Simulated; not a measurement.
CH₅FOSi₂ (`F[SiH]1C[SiH2]O1`), relaxed with RKS PBE-D4/def2-SVP in the Gaussian-basis code of the program from a rough embedded geometry. The force threshold is 0.03 eV/Å; the program also tests the step.

Total charge 0; spin multiplicity 1.

Start:

```xyz
10

F     0.009   -0.163   -2.292
Si    0.324   -0.845   -0.901
C    -0.932   -0.316    0.370
Si    0.402    1.033    0.685
O     1.494    0.049   -0.143
H     0.625   -2.311   -0.942
H    -1.881    0.035    0.063
H    -1.027   -0.988    1.293
H     0.812    1.244    2.031
H     0.176    2.263   -0.164
```

(1) How much energy does the relaxation release, and in how many steps? (Best estimate.)

(2) Which bonds change most? (Estimate.)

(3) Give the relaxed structure. (Best estimate.)

## Answers

(1) The program gave: 46.27 kJ/mol, in 8 steps, 2 of them rejected.

(2) The calculation gave: Si4–H9 from 1.422 to 1.501 Å; F1–Si2 from 1.580 to 1.635 Å; C3–H7 from 1.057 to 1.108 Å.

(3) The calculation gave: 
```xyz
10

F    -0.130   -0.709   -2.446
Si    0.322   -0.895   -0.886
C    -0.950   -0.223    0.346
Si    0.419    1.060    0.705
O     1.455    0.288   -0.438
H     0.853   -2.285   -0.767
H    -1.882    0.165   -0.110
H    -1.208   -0.895    1.190
H     1.001    1.015    2.088
H     0.118    2.479    0.318
```
